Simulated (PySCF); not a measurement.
## Two-component Hartree-Fock for Pa⁴⁸⁺ (protactinium, charge +48)

Start: [Kr] 4d7; 4d3/2 filled at m_j = -3/2, -1/2, +1/2, +3/2; 4d5/2 filled at m_j = +1/2, +3/2, +5/2. Calculated with PySCF 2.14 in an even-tempered Gaussian basis (16 s from 6.8 bohr⁻², ratio 2.8; 14 p from 8.9 bohr⁻², ratio 2.8; 9 d from 8.9 bohr⁻², ratio 2.8; 3 f from 37 bohr⁻², ratio 3): generalised Hartree-Fock with the X2C-1e Hamiltonian and a Gaussian nucleus; one run each with spin-orbit coupling (SO) switched off, then screened by Boettger's factors.

```json
{"spinor shell": "1s1/2", "electrons": "2", "ε, spin-free (eV)": "-115631.9", "ε, screened SO (eV)": "-115556.3", "weight of nominal j (screened SO)": "1.000", "rms radius, screened SO (bohr)": "0.0155"}
{"spinor shell": "2s1/2", "electrons": "2", "ε, spin-free (eV)": "-23603.6", "ε, screened SO (eV)": "-23578.3", "weight of nominal j (screened SO)": "1.000", "rms radius, screened SO (bohr)": "0.0629"}
{"spinor shell": "2p1/2", "electrons": "2", "ε, spin-free (eV)": "-20123.1", "ε, screened SO (eV)": "-22792.7", "weight of nominal j (screened SO)": "1.000", "rms radius, screened SO (bohr)": "0.0528"}
{"spinor shell": "2p3/2", "electrons": "4", "ε, spin-free (eV)": "-20123.1", "ε, screened SO (eV)": "-19161.4", "weight of nominal j (screened SO)": "1.000", "rms radius, screened SO (bohr)": "0.0622"}
{"spinor shell": "3s1/2", "electrons": "2", "ε, spin-free (eV)": "-7713.3", "ε, screened SO (eV)": "-7704.0", "weight of nominal j (screened SO)": "1.000", "rms radius, screened SO (bohr)": "0.159"}
{"spinor shell": "3p1/2", "electrons": "2", "ε, spin-free (eV)": "-6723.0", "ε, screened SO (eV)": "-7351.7", "weight of nominal j (screened SO)": "1.000", "rms radius, screened SO (bohr)": "0.151"}
{"spinor shell": "3d3/2", "electrons": "4", "ε, spin-free (eV)": "-5840.7", "ε, screened SO (eV)": "-5945.0", "weight of nominal j (screened SO)": "1.000", "rms radius, screened SO (bohr)": "0.146"}
{"spinor shell": "3d5/2", "electrons": "6", "ε, spin-free (eV)": "-5840.7", "ε, screened SO (eV)": "-5763.8", "weight of nominal j (screened SO)": "1.000", "rms radius, screened SO (bohr)": "0.151"}
{"spinor shell": "4s1/2", "electrons": "2", "ε, spin-free (eV)": "-3424.7", "ε, screened SO (eV)": "-3421.1", "weight of nominal j (screened SO)": "1.000", "rms radius, screened SO (bohr)": "0.330"}
{"spinor shell": "4p1/2", "electrons": "2", "ε, spin-free (eV)": "-3060.0", "ε, screened SO (eV)": "-3268.6", "weight of nominal j (screened SO)": "1.000", "rms radius, screened SO (bohr)": "0.328"}
{"spinor shell": "4p3/2", "electrons": "4", "ε, spin-free (eV)": "-3060.0", "ε, screened SO (eV)": "-2980.0", "weight of nominal j (screened SO)": "1.000", "rms radius, screened SO (bohr)": "0.361"}
{"spinor shell": "4d3/2", "electrons": "4", "ε, spin-free (eV)": "-2722.2", "ε, screened SO (eV)": "-2752.2", "weight of nominal j (screened SO)": "0.997", "rms radius, screened SO (bohr)": "0.342"}
{"spinor shell": "4d5/2", "electrons": "3", "ε, spin-free (eV)": "-2722.2", "ε, screened SO (eV)": "-2697.7", "weight of nominal j (screened SO)": "0.997", "rms radius, screened SO (bohr)": "0.351"}
```

Problem. Where does 3p3/2 lie, and what is the 3p spin-orbit splitting (screened SO)?

Solution. At -6487.8 eV, 863.95 eV above 3p1/2.

```json
{"quantity": "E (hartree)", "spin-free": "-25592.54638", "screened SO": "-25673.11049"}
{"quantity": "M_J", "spin-free": "9/2", "screened SO": "9/2"}
{"quantity": "⟨J²⟩", "spin-free": "24.751", "screened SO": "24.751"}
{"quantity": "⟨L²⟩", "spin-free": "12.000", "screened SO": "16.472"}
{"quantity": "⟨S²⟩", "spin-free": "3.750", "screened SO": "2.613"}
```

Each row is a mean over spinors that exchange with the open shell spreads, by up to 28.003 eV (4p3/2).

Breit and QED terms are absent; they matter most for the inner s and p1/2 levels.

Densities and radii are taken from the X2C orbitals without a picture-change correction, which distorts them close to the nucleus.

Without spin-orbit coupling the j labels of p, d and f shells carry no meaning; the spin-free column gives the mean over the occupied spinors of each nl shell.

Cost: of two timed runs behind this, the shorter needed 9.2 s of wall time and the longer 23 s, on one thread of Arm Neoverse N1. The hosts were shared with other jobs. Work shared with other runs, such as the integrals, isn't counted.
